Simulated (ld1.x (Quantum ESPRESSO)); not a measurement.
Ge: RRKJ pseudisation with LDA (PZ), scalar-relativistic reference atom.

ld1.x (Quantum ESPRESSO) 7.5 was run on this input:

```
&input
   title='Ge', zed=32., rel=1, dft='PZ', iswitch=3,
   config='[Ar] 3d10 4s2 4p2 4d-2',
   nld=3, rlderiv=2.00, eminld=-3.0, emaxld=5.0, deld=0.02
 /
 &inputp
   pseudotype=2, tm=.false., rho0=0.005, lloc=-2, rcloc=1.75,
   nlcc=.true., new_core_ps=.true.,
   file_pseudopw='Ge.UPF', file_wfcaegen='ae.wfc', file_wfcncgen='nc.wfc', file_beta='beta', file_chi='chi'
 /
3
4S  1  0   2.00   0.00  1.50  1.50  0.0
4P  2  1   2.00   0.00  1.85  1.85  0.0
4D  3  2  -2.00  -0.05  1.80  1.80  0.0
 &test
   configts(1)='4s2 4p2'
 /
```

Command:

```bash
ld1.x < Ge.in > Ge.out
```

Resulting log (shortened: banner, matrices, multipoles, cross overlaps and the repeated all-electron block are left out):

```
Program LD1 v.7.5
     --------------------------- All-electron run ----------------------------

     Ge
     scalar relativistic calculation

     atomic number is 32.00
     dft =PZ   lsd =0 sic =0 latt =0  beta=0.20 tr2=1.0E-14
     Exchange-correlation= PZ
                           (   1   1   0   0   0   0   0)
     mesh =1207 r(mesh) = 100.41023 a.u. xmin = -7.00 dx = 0.01250
     1 Ry =  13.60569312 eV, c = 137.03599908

     n l     nl                  e(Ry)          e(Ha)          e(eV)
     1 0     1S 1( 2.00)      -804.1611      -402.0806    -10941.1695
     2 0     2S 1( 2.00)      -100.6529       -50.3264     -1369.4521
     2 1     2P 1( 6.00)       -88.0558       -44.0279     -1198.0608
     3 0     3S 1( 2.00)       -12.3282        -6.1641      -167.7335
     3 1     3P 1( 6.00)        -8.4803        -4.2401      -115.3798
     3 2     3D 1(10.00)        -2.1721        -1.0861       -29.5534
     4 0     4S 1( 2.00)        -0.8783        -0.4391       -11.9492
     4 1     4P 1( 2.00)        -0.2978        -0.1489        -4.0524

     final scf error:  4.7E-15 reached in  30 iterations

     Etot =   -4191.792465 Ry,   -2095.896232 Ha,  -57032.241908 eV

     Ekin =    4266.124265 Ry,    2133.062132 Ha,   58043.577571 eV
     Encl =  -10108.779457 Ry,   -5054.389729 Ha, -137536.951145 eV
     Eh   =    1803.889143 Ry,     901.944572 Ha,   24543.162109 eV
     Exc  =    -153.026415 Ry,     -76.513207 Ha,   -2082.030442 eV

     normalization and overlap integrals

     s(1S/1S) =  1.000000  <r> =   0.0471  <r2> =    0.0030  r(max) =   0.0309
     s(2S/2S) =  1.000000  <r> =   0.2104  <r2> =    0.0522  r(max) =   0.1754
     s(2P/2P) =  1.000000  <r> =   0.1839  <r2> =    0.0414  r(max) =   0.1418
     s(3S/3S) =  1.000000  <r> =   0.6254  <r2> =    0.4515  r(max) =   0.5402
     s(3P/3P) =  1.000000  <r> =   0.6478  <r2> =    0.4946  r(max) =   0.5402
     s(3D/3D) =  1.000000  <r> =   0.7371  <r2> =    0.6985  r(max) =   0.5012
     s(4S/4S) =  1.000000  <r> =   2.1065  <r2> =    5.1396  r(max) =   1.7277
     s(4P/4P) =  1.000000  <r> =   2.8791  <r2> =    9.9061  r(max) =   2.1908

     ------------------------ End of All-electron run ------------------------

     --------------------- Generating NC pseudopotential ---------------------

      Generating local potential from pseudized AE potential:
      Matching radius rcloc =   1.7500
      Enforcing V''(0)=0 (lloc=-2)

      Local pseudo, rcloc= 1.749 Estimated cut-off energy=    10.28 Ry

      Computing core charge for nlcc:

       r > 1.38 : true rho core
      Core charge pseudized with two Bessel functions
      Integrated core pseudo-charge :   8.90

      Wfc   4S  rcut= 1.506  Estimated cut-off energy=       18.59 Ry
      Using 4 Bessel functions for this wfc, rho(0) = 0.005
      This function has    0 nodes for 0 < r <    1.506

      Wfc   4P  rcut= 1.839  Estimated cut-off energy=       50.71 Ry
      This function has    0 nodes for 0 < r <    1.839

      Wfc   4D  rcut= 1.794  Estimated cut-off energy=       68.06 Ry
      This function has    0 nodes for 0 < r <    1.794

     ------------------- End of pseudopotential generation -------------------

     Computing logarithmic derivative in   1.99478
     Computing logarithmic derivative in   1.99478
     Computing the partial wave expansion
     R is outside the sphere for l=    0 j= 0.00
     R is outside the sphere for l=    1 j= 0.00
     R is outside the sphere for l=    2 j= 0.00

     ---------------------- Testing the pseudopotential ----------------------

     Ge
     scalar relativistic calculation

     atomic number is 32.00   valence charge is  4.00
     dft =PZ   lsd =0 sic =0 latt =0  beta=0.20 tr2=1.0E-14
     mesh =1207 r(mesh) = 100.41023 xmin = -7.00 dx = 0.01250

     n l     nl             e AE (Ry)        e PS (Ry)    De AE-PS (Ry)
     1 0     4S   1( 2.00)       -0.87825       -0.87826        0.00000
     2 1     4P   1( 2.00)       -0.29784       -0.29784        0.00000

     eps = 8.0E-16  iter =  3

     Etot =   -4191.792465 Ry,   -2095.896232 Ha,  -57032.241908 eV
     Etotps =   -22.401136 Ry,     -11.200568 Ha,    -304.782986 eV

     Ekin =       2.670582 Ry,       1.335291 Ha,      36.335122 eV
     Encl =     -14.811724 Ry,      -7.405862 Ha,    -201.523773 eV
     Ehrt =       5.847075 Ry,       2.923538 Ha,      79.553510 eV
     Ecxc =     -17.240399 Ry,      -8.620200 Ha,    -234.567583 eV
     (Ecc =     -14.607404 Ry,      -7.303702 Ha,    -198.743857 eV)
     Epseu=       1.133330 Ry,       0.566665 Ha,      15.419737 eV

     ---------------------- End of pseudopotential test ----------------------
```

Note: ghost state, extra bound levels that the all-electron valence spectrum of the same l lacks: d at -177.5 eV. A true bound ghost makes a file unfit for plane-wave use.

Generation and configuration tests took about 1.9 s on one core of a shared server CPU.

Transferability test of the new file with ld1.x, input:

```
&input
   title='Ge', zed=32., rel=1, dft='PZ', iswitch=2,
   config='[Ar] 3d10 4s2 4p2 4d-2'
 /
 &test
   file_pseudo='Ge.UPF', nconf=10,
   configts(1)='4s2 4p2',
   configts(2)='4s2 4p1',
   configts(3)='4s2 4p0',
   configts(4)='4s1 4p0',
   configts(5)='4s2 4p1.5',
   configts(6)='4s2 4p2.3',
   configts(7)='4s1 4p3',
   configts(8)='4s0 4p4',
   configts(9)='4s2 4p2', lsdts(9)=1,
   configts(10)='4s2 4p1', lsdts(10)=1
 /
```

```bash
ld1.x < Ge.test.in > Ge.test.out
```

Pseudopotential blocks of its output, shortened (energy terms left out):

```
     ---------------------- Testing the pseudopotential ----------------------

     n l     nl             e AE (Ry)        e PS (Ry)    De AE-PS (Ry)
     1 0     4S   1( 2.00)       -0.87825       -0.87826        0.00000
     2 1     4P   1( 2.00)       -0.29784       -0.29784        0.00000

     eps = 5.8E-15  iter = 16

     Etot =   -4191.792465 Ry,   -2095.896232 Ha,  -57032.241908 eV
     Etotps =   -22.401135 Ry,     -11.200568 Ha,    -304.782974 eV

     ---------------------- End of pseudopotential test ----------------------

          ---------------------- Testing the pseudopotential ----------------------

     n l     nl             e AE (Ry)        e PS (Ry)    De AE-PS (Ry)
     1 0     4S   1( 2.00)       -1.48072       -1.48223        0.00151
     2 1     4P   1( 1.00)       -0.84337       -0.84422        0.00086

     eps = 6.4E-15  iter =  9

     Etot =   -4191.231204 Ry,   -2095.615602 Ha,  -57024.605573 eV
     Etotps =   -21.839514 Ry,     -10.919757 Ha,    -297.141730 eV
     dEtot_ae =       0.561260 Ry
     dEtot_ps =       0.561621 Ry,   Delta E=      -0.000361 Ry

     ---------------------- End of pseudopotential test ----------------------

          ---------------------- Testing the pseudopotential ----------------------

     n l     nl             e AE (Ry)        e PS (Ry)    De AE-PS (Ry)
     1 0     4S   1( 2.00)       -2.17815       -2.18495        0.00680  !
     2 1     4P   1( 0.00)       -1.47900       -1.48375        0.00476

     eps = 1.4E-15  iter =  9

     Etot =   -4190.076128 Ry,   -2095.038064 Ha,  -57008.889960 eV
     Etotps =   -20.681856 Ry,     -10.340928 Ha,    -281.390991 eV
     dEtot_ae =       1.716336 Ry
     dEtot_ps =       1.719279 Ry,   Delta E=      -0.002943 Ry

     ---------------------- End of pseudopotential test ----------------------

          ---------------------- Testing the pseudopotential ----------------------

     n l     nl             e AE (Ry)        e PS (Ry)    De AE-PS (Ry)
     1 0     4S   1( 1.00)       -3.00609       -3.03046        0.02437  !
     2 1     4P   1( 0.00)       -2.23600       -2.25438        0.01838  !

     eps = 6.1E-15  iter =  6

     Etot =   -4187.487630 Ry,   -2093.743815 Ha,  -56973.671651 eV
     Etotps =   -18.078568 Ry,      -9.039284 Ha,    -245.971446 eV
     dEtot_ae =       4.304834 Ry
     dEtot_ps =       4.322568 Ry,   Delta E=      -0.017733 Ry

     ---------------------- End of pseudopotential test ----------------------

          ---------------------- Testing the pseudopotential ----------------------

     n l     nl             e AE (Ry)        e PS (Ry)    De AE-PS (Ry)
     1 0     4S   1( 2.00)       -1.16480       -1.16525        0.00045
     2 1     4P   1( 1.50)       -0.55673       -0.55694        0.00021

     eps = 9.4E-15  iter =  9

     Etot =   -4191.580151 Ry,   -2095.790075 Ha,  -57029.353234 eV
     Etotps =   -22.188754 Ry,     -11.094377 Ha,    -301.893378 eV
     dEtot_ae =       0.212314 Ry
     dEtot_ps =       0.212381 Ry,   Delta E=      -0.000068 Ry

     ---------------------- End of pseudopotential test ----------------------

          ---------------------- Testing the pseudopotential ----------------------

     n l     nl             e AE (Ry)        e PS (Ry)    De AE-PS (Ry)
     1 0     4S   1( 2.00)       -0.72450       -0.72443       -0.00007
     2 1     4P   1( 2.30)       -0.15929       -0.15928       -0.00002

     eps = 3.8E-15  iter = 15

     Etot =   -4191.860664 Ry,   -2095.930332 Ha,  -57033.169808 eV
     Etotps =   -22.469341 Ry,     -11.234671 Ha,    -305.710959 eV
     dEtot_ae =      -0.068199 Ry
     dEtot_ps =      -0.068206 Ry,   Delta E=       0.000006 Ry

     ---------------------- End of pseudopotential test ----------------------

          ---------------------- Testing the pseudopotential ----------------------

     n l     nl             e AE (Ry)        e PS (Ry)    De AE-PS (Ry)
     1 0     4S   1( 1.00)       -0.94917       -0.95115        0.00198
     2 1     4P   1( 3.00)       -0.34754       -0.34789        0.00036

     eps = 2.2E-16  iter =  9

     Etot =   -4191.201276 Ry,   -2095.600638 Ha,  -57024.198376 eV
     Etotps =   -21.809096 Ry,     -10.904548 Ha,    -296.727870 eV
     dEtot_ae =       0.591189 Ry
     dEtot_ps =       0.592039 Ry,   Delta E=      -0.000851 Ry

     ---------------------- End of pseudopotential test ----------------------

          ---------------------- Testing the pseudopotential ----------------------

     n l     nl             e AE (Ry)        e PS (Ry)    De AE-PS (Ry)
     1 0     4S   1( 0.00)       -1.01284       -1.01700        0.00416
     2 1     4P   1( 4.00)       -0.39230       -0.39312        0.00082

     eps = 4.4E-15  iter = 21

     Etot =   -4190.590064 Ry,   -2095.295032 Ha,  -57015.882419 eV
     Etotps =   -21.195375 Ry,     -10.597688 Ha,    -288.377768 eV
     dEtot_ae =       1.202400 Ry
     dEtot_ps =       1.205760 Ry,   Delta E=      -0.003360 Ry

     ---------------------- End of pseudopotential test ----------------------

          ---------------------- Testing the pseudopotential ----------------------

     n l     nl             e AE (Ry)        e PS (Ry)    De AE-PS (Ry)
     1 0     4S   1( 1.00)       -0.90758       -0.90764        0.00006
     2 1     4P   1( 2.00)       -0.32717       -0.32720        0.00003
     1 0     4S   2( 1.00)       -0.82053       -0.82057        0.00004
     2 1     4P   2( 0.00)       -0.24174       -0.24176        0.00002

     eps = 1.3E-15  iter = 16

     Etot =   -4191.833859 Ry,   -2095.916930 Ha,  -57032.805115 eV
     Etotps =   -22.442554 Ry,     -11.221277 Ha,    -305.346498 eV
     dEtot_ae =      -0.041395 Ry
     dEtot_ps =      -0.041418 Ry,   Delta E=       0.000023 Ry

     ---------------------- End of pseudopotential test ----------------------

          ---------------------- Testing the pseudopotential ----------------------

     n l     nl             e AE (Ry)        e PS (Ry)    De AE-PS (Ry)
     1 0     4S   1( 1.00)       -1.50412       -1.50566        0.00154
     2 1     4P   1( 1.00)       -0.86691       -0.86779        0.00087
     1 0     4S   2( 1.00)       -1.44959       -1.45120        0.00161
     2 1     4P   2( 0.00)       -0.81166       -0.81260        0.00094

     eps = 5.7E-16  iter =  9

     Etot =   -4191.244831 Ry,   -2095.622416 Ha,  -57024.790977 eV
     Etotps =   -21.853128 Ry,     -10.926564 Ha,    -297.326958 eV
     dEtot_ae =       0.547633 Ry
     dEtot_ps =       0.548007 Ry,   Delta E=      -0.000374 Ry

     ---------------------- End of pseudopotential test ----------------------
```
